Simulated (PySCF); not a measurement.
Two species compared at the same levels of theory.

First species: C8H12Cl2.
Numbering: `[CH3:1][C@@H:2]1[CH2:3][CH2:4][CH2:5][C:6](=[C:7]([Cl:8])[Cl:9])[CH2:10]1` (hydrogens: H11, H12, H13 on C1; H14 on C2; H15, H16 on C3; H17, H18 on C4; H19, H20 on C5; H21, H22 on C10)

Geometry (GFN2-xTB, Å), atoms numbered from 1 in this order:
```
atom  x, y, z in Å
C1     2.459    0.409   -0.676
C2     1.115    0.239    0.025
C3     0.839   -1.232    0.334
C4    -0.507   -1.401    1.029
C5    -1.635   -0.836    0.161
C6    -1.337    0.599   -0.159
C7    -2.136    1.600    0.193
Cl8   -3.641    1.386    1.019
Cl9   -1.803    3.264   -0.142
C10   -0.019    0.805   -0.843
H11    2.468   -0.136   -1.618
H12    3.263    0.026   -0.051
H13    2.655    1.458   -0.882
H14    1.133    0.798    0.966
H15    0.843   -1.803   -0.598
H16    1.633   -1.628    0.970
H17   -0.493   -0.872    1.984
H18   -0.697   -2.456    1.230
H19   -1.683   -1.399   -0.774
H20   -2.591   -0.934    0.671
H21   -0.031    0.271   -1.797
H22    0.156    1.861   -1.044
```

Second species: C9H6ClP.
Numbering: `[Cl:1][c:2]1[cH:3][cH:4][c:5]2[cH:6][cH:7][cH:8][cH:9][c:10]2[p:11]1` (hydrogens: H12 on C3; H13 on C4; H14 on C6; H15 on C7; H16 on C8; H17 on C9)

Levels: PBE0/pcSseg-1 for HOMO energy, LUMO energy and HOMO–LUMO gap. Geometries: GFN2-xTB. All species are isolated and taken at one optimised geometry, non-relativistic unless stated; the electronic structure was computed with PySCF and density fitting.

Values for the first species:

- HOMO energy: -6.90 eV
- LUMO energy: -0.05 eV
- HOMO–LUMO gap: 6.85 eV

(1) Estimate the same properties for the second species, and the change in each.

Answers

(1) 
```
     property     first    second  second less first
  HOMO energy  -6.90 eV  -6.52 eV           +0.38 eV
  LUMO energy  -0.05 eV  -2.22 eV           -2.17 eV
HOMO–LUMO gap   6.85 eV   4.30 eV           -2.55 eV
```

One conformer stands for the species.

Time and hardware: of two timed runs behind this (PBE0/pcSseg-1 NMR shielding; inputs of 17 to 22 atoms), the shorter took 60 s of wall time and the longer 2.2 min, on one thread of Intel Xeon Platinum 8581C (where recorded). Some hosts were shared, so the times are rough.
